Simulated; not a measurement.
`CC(C)[O][Zn][F]` + H₂ → `CC(C)[O][ZnH]` + H–F  (hydrogenolysis of a Zn–F bond)

Gas-phase electronic energies from the program, PBE0-D4/def2-TZVP geometries. CCSD(T)/CBS adds triple-zeta CCSD(T) − MP2 to the extrapolated MP2 energy (def2 sets, frozen cores). This one scheme is used for every species. DFT in def2-TZVPP. Scalar relativity is left out up to krypton. One conformer a species, not always the lowest.

`CC(C)[O][Zn][F]`:

Cartesian coordinates in Å:
```
C 0.225 -0.407 1.350
C 0.498 0.522 0.183
C -0.778 1.146 -0.350
O 1.214 -0.132 -0.838
Zn 0.545 -1.516 -1.705
F 0.007 -2.885 -2.637
H -0.456 -1.212 1.044
H -0.244 0.120 2.185
H 1.154 -0.859 1.704
H 1.157 1.330 0.531
H -1.288 1.736 0.415
H -0.560 1.794 -1.201
H -1.474 0.364 -0.681
```

H₂:

Z-matrix (Å, degrees):
```
H
H 1 0.746
```

`CC(C)[O][ZnH]`:

```xyz
13

C     1.195   -0.390    0.687
C    -0.316   -0.330    0.548
C    -0.809    1.104    0.448
O    -0.763   -1.100   -0.532
Zn   -0.373   -0.886   -2.251
H     1.530   -1.428    0.738
H     1.675    0.084   -0.178
H     1.539    0.130    1.585
H    -0.757   -0.777    1.452
H    -1.894    1.124    0.331
H    -0.359    1.601   -0.420
H    -0.545    1.683    1.337
H    -0.123   -0.816   -3.744
```

H–F:

```xyz
2

F    -0.011   -0.391    0.242
H     0.011    0.391   -0.242
```

| level | ΔE (kcal/mol) |
| --- | --- |
| B2PLYP | 9.6 |
| CCSD/CBS(def2) | 10.0 |

Q: What does CCSD(T)/CBS give? (Estimate.)

A: The calculation gave: +10.3 kcal/mol. The listed levels differ from it by -0.7, -0.3 kcal/mol.

Largest T1 diagnostic among the species: 0.016.

From PBE to PBE0 (25 % exact exchange), in def2-TZVPP and without D4, ΔE moves by −1.3 kcal/mol.

CCSD(T)/CBS has its own doubt, a few kJ/mol, so smaller differences from it don't rank the levels.

Wall-clock times of runs on species here (2 to 13 atoms): CCSD(T)/def2-TZVPP single point (2 runs), 0.1 to 0.25 s each on 2 threads; PBE0-D4/def2-TZVP relaxation (4 runs), 0.15 to 59 s each on 2 to 4 threads, plus one NVIDIA H100 GPU for one of the runs. They ran on AMD EPYC 7R13 or Arm Neoverse V2 (where recorded). Some hosts and some GPUs were shared, and the program was a development build.
